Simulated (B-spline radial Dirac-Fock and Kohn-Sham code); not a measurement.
## X-ray scattering factor of Rf⁺

System: rutherfordium as Rf⁺ in the configuration [Rn] 5f14 6d1 7s2 (predicted ground configuration).

Calculated with an atomic code on a B-spline grid, using Dirac-Fock orbitals of the configuration average with a finite nucleus. f₀ is the Fourier transform of the spherical electron density, S the Waller-Hartree incoherent function, and s = sin θ/λ.

```tsv
s (Å⁻¹)	f₀	S
0	103.000	0.000
0.05	101.713	1.604
0.1	98.381	4.947
0.15	94.007	8.385
0.2	89.279	11.648
0.25	84.488	14.677
0.3	79.766	17.448
0.35	75.222	20.049
0.4	70.944	22.551
0.45	66.989	24.959
0.5	63.375	27.259
0.6	57.125	31.543
0.7	51.987	35.503
0.8	47.713	39.189
0.9	44.100	42.594
1	40.995	45.741
1.1	38.277	48.676
1.2	35.855	51.427
1.4	31.625	56.335
1.6	27.952	60.373
1.8	24.713	63.653
2	21.906	66.420
2.5	16.858	72.227
3	14.060	77.160
3.5	12.325	81.260
4	10.870	84.486
5	8.223	88.975
6	6.349	92.005
```

f₀ starts at the number of electrons, 103, and has fallen to half at s ≈ 0.71 Å⁻¹. The sum of ⟨r²⟩ over the electrons is 72.75 bohr².
